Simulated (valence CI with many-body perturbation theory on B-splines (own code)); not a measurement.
## Level structure of Rg LXI

Level of theory: valence CI with perturbative core correlation (CI+MBPT): five valence electrons over a frozen Dirac-Fock core [Kr] 4d10, a basis of 7 s, 7 p, 7 d, 7 f, 4 g, 2 h functions for each j, with the one-electron correlation potential Σ1, the two-electron term Σ2, the three-electron term Σ3, Breit, model QED; selected CI, second order for the rest, scaled by the run's own slope (own B-spline code, finite nucleus).

No measured spectrum was set against this ion. As an estimate, large intervals hold to a few tenths of a per cent, small ones and those within an open d or f shell to about a per cent. Among the levels kept, up to 960 cm⁻¹ of a level comes from second order outside the variational space, and about a tenth of that is noise between levels of different J, which matters for small intervals. Only levels of the ground parity were solved; by the run's estimate the other parity begins above the list, which can be wrong where configurations are misplaced. The start configuration was taken from a lighter ion of the sequence.

Levels 91 to 135 of 192, with energies above the lowest level, (4f5/2^5) J=5/2. "Leading %" is the weight of the configuration and term that name the level; weights of strongly mixed levels are sums over their largest components and can fall short. In the jj column 3d3/2^4 stands for four electrons in 3d with j = 3/2. Lifetimes count E1, E2, E3, M1 and M2 decay at the calculated energies, and are blank where another channel may lead or the interval is too uncertain; long ones can be off by a factor of two.

| No. | Configuration | Term | J | E (eV) | Leading % | Second component | Lifetime | Leading jj |
| --- | --- | --- | --- | --- | --- | --- | --- | --- |
| 91 | 4f5 | 4H° | 7/2 | 128.83 | 29 | 22 % 4f5 4F° | 668 ns | 4f5/2^2 4f7/2^3 (94 %) |
| 92 | 4f5 | 2O° | 23/2 | 129.06 | 100 |  | 4.75 μs | 4f5/2^2 4f7/2^3 (100 %) |
| 93 | 4f5 | 2H° | 11/2 | 129.40 | 38 | 25 % 4f5 4I° | 1.12 μs | 4f5/2^2 4f7/2^3 (97 %) |
| 94 | 4f5 | 2F° | 5/2 | 129.58 | 38 | 20 % 4f5 4F° | 1.95 μs | 4f5/2^3 4f7/2^2 (50 %) |
| 95 | 4f5 | 6P° | 3/2 | 129.63 | 30 | 24 % 4f5 2D° | 659 ns | 4f5/2^2 4f7/2^3 (96 %) |
| 96 | 4f5 | 4G° | 5/2 | 129.93 | 29 | 17 % 4f5 2D° | 777 ns | 4f5/2^2 4f7/2^3 (87 %) |
| 97 | 4f5 | 2L° | 15/2 | 129.95 | 41 | 38 % 4f5 4I° | 1.06 μs | 4f5/2^2 4f7/2^3 (98 %) |
| 98 | 4f5 | 4F° | 9/2 | 130.91 | 31 | 27 % 4f5 2H° | 1.19 μs | 4f5/2^2 4f7/2^3 (95 %) |
| 99 | 4f5 | 4I° | 13/2 | 131.68 | 52 | 22 % 4f5 2I° | 1.55 μs | 4f5/2^2 4f7/2^3 (98 %) |
| 100 | 4f5 | 2F° | 7/2 | 132.23 | 38 | 21 % 4f5 4G° | 1.32 μs | 4f5/2^2 4f7/2^3 (97 %) |
| 101 | 4f5 | 4F° | 5/2 | 133.21 | 19 | 18 % 4f5 4G° | 872 ns | 4f5/2^2 4f7/2^3 (87 %) |
| 102 | 4f5 | 2L° | 17/2 | 133.52 | 84 | 6 % 4f5 4L° |  | 4f5/2^2 4f7/2^3 (98 %) |
| 103 | 4f5 | 4I° | 9/2 | 133.57 | 33 | 16 % 4f5 4G° | 819 ns | 4f5/2^2 4f7/2^3 (93 %) |
| 104 | 4f5 | 2G° | 7/2 | 133.68 | 45 | 21 % 4f5 4F° | 1.69 μs | 4f5/2^2 4f7/2^3 (95 %) |
| 105 | 4f5 | 2H° | 11/2 | 133.87 | 32 | 22 % 4f5 2I° | 1.03 μs | 4f5/2^2 4f7/2^3 (95 %) |
| 106 | 4f5 | 4F° | 3/2 | 133.93 | 32 | 28 % 4f5 2P° | 1.14 μs | 4f5/2^2 4f7/2^3 (97 %) |
| 107 | 4f5 | 4H° | 13/2 | 134.23 | 43 | 25 % 4f5 4K° | 1.35 μs | 4f5/2^2 4f7/2^3 (98 %) |
| 108 | 4f5 | 2I° | 11/2 | 134.51 | 45 | 17 % 4f5 2H° | 1.40 μs | 4f5/2^2 4f7/2^3 (98 %) |
| 109 | 4f5 | 2K° | 15/2 | 136.08 | 51 | 30 % 4f5 4K° | 1.46 μs | 4f5/2^2 4f7/2^3 (97 %) |
| 110 | 4f5 | 4G° | 9/2 | 136.69 | 29 | 21 % 4f5 2H° | 1.14 μs | 4f5/2^2 4f7/2^3 (94 %) |
| 111 | 4f5 | 4G° | 7/2 | 137.72 | 32 | 30 % 4f5 4D° | 797 ns | 4f5/2^2 4f7/2^3 (96 %) |
| 112 | 4f5 | 2F° | 5/2 | 138.68 | 55 | 25 % 4f5 2D° |  | 4f5/2^2 4f7/2^3 (91 %) |
| 113 | 4f5 | 2I° | 13/2 | 138.96 | 27 | 26 % 4f5 2K° | 901 ns | 4f5/2^2 4f7/2^3 (97 %) |
| 114 | 4f5 | 4H° | 7/2 | 139.47 | 26 | 18 % 4f5 6P° | 746 ns | 4f5/2^2 4f7/2^3 (94 %) |
| 115 | 4f5 | 2I° | 11/2 | 139.50 | 41 | 23 % 4f5 4H° | 1.38 μs | 4f5/2^2 4f7/2^3 (95 %) |
| 116 | 4f5 | 2M° | 17/2 | 139.62 | 50 | 45 % 4f5 4K° | 1.69 μs | 4f5/2^2 4f7/2^3 (98 %) |
| 117 | 4f5 | 2H° | 9/2 | 139.91 | 52 | 18 % 4f5 4G° | 1.76 μs | 4f5/2^2 4f7/2^3 (94 %) |
| 118 | 4f5 | 2I° | 13/2 | 140.96 | 38 | 37 % 4f5 2K° | 1.94 μs | 4f5/2^2 4f7/2^3 (98 %) |
| 119 | 4f5 | 2P° | 1/2 | 141.60 | 58 | 27 % 4f5 4P° | 1.38 μs | 4f5/2^2 4f7/2^3 (99 %) |
| 120 | 4f5 | 2M° | 19/2 | 141.94 | 94 | 5 % 4f5 2N° |  | 4f5/2^2 4f7/2^3 (98 %) |
| 121 | 4f5 | 2F° | 5/2 | 142.32 | 47 | 12 % 4f5 4G° | 993 ns | 4f5/2^2 4f7/2^3 (87 %) |
| 122 | 4f5 | 2K° | 15/2 | 142.74 | 72 | 22 % 4f5 4K° |  | 4f5/2^2 4f7/2^3 (96 %) |
| 123 | 4f5 | 4H° | 11/2 | 144.29 | 37 | 33 % 4f5 2H° | 1.59 μs | 4f5/2^2 4f7/2^3 (97 %) |
| 124 | 4f5 | 4F° | 3/2 | 144.51 | 50 | 31 % 4f5 4D° | 684 ns | 4f5/2^2 4f7/2^3 (99 %) |
| 125 | 4f5 | 4F° | 9/2 | 144.54 | 36 | 30 % 4f5 4H° | 911 ns | 4f5/2^2 4f7/2^3 (98 %) |
| 126 | 4f5 | 2H° | 9/2 | 145.61 | 37 | 24 % 4f5 4F° | 1.28 μs | 4f5/2^2 4f7/2^3 (91 %) |
| 127 | 4f5 | 2P° | 1/2 | 146.64 | 45 | 39 % 4f5 4D° | 891 ns | 4f5/2^2 4f7/2^3 (92 %) |
| 128 | 4f5 | 2D° | 3/2 | 147.32 | 57 | 15 % 4f5 4D° | 1.16 μs | 4f5/2^2 4f7/2^3 (88 %) |
| 129 | 4f5 | 2F° | 7/2 | 147.81 | 42 | 40 % 4f5 2G° | 1.71 μs | 4f5/2^2 4f7/2^3 (92 %) |
| 130 | 4f5 | 4I° | 11/2 | 148.25 | 50 | 24 % 4f5 2H° | 929 ns | 4f5/2^2 4f7/2^3 (97 %) |
| 131 | 4f5 | 4D° | 5/2 | 148.71 | 32 | 22 % 4f5 4F° | 679 ns | 4f5/2^2 4f7/2^3 (91 %) |
| 132 | 4f5 | 2I° | 13/2 | 149.15 | 45 | 44 % 4f5 2K° |  | 4f5/2^2 4f7/2^3 (98 %) |
| 133 | 4f5 | 4I° | 15/2 | 149.19 | 47 | 45 % 4f5 2L° | 1.00 μs | 4f5/2^2 4f7/2^3 (95 %) |
| 134 | 4f5 | 2G° | 7/2 | 150.86 | 42 | 20 % 4f5 4F° | 1.25 μs | 4f5/2^2 4f7/2^3 (98 %) |
| 135 | 4f5 | 2H° | 9/2 | 151.51 | 42 | 22 % 4f5 4F° | 1.13 μs | 4f5/2^2 4f7/2^3 (97 %) |

Where two levels of one J and parity lie close, their mixing, g and order are uncertain.

Timing: the calculation behind this took 5.1 min (wall time) on one thread of Intel Xeon at 2.3 GHz. The host was shared, so the time is rough.
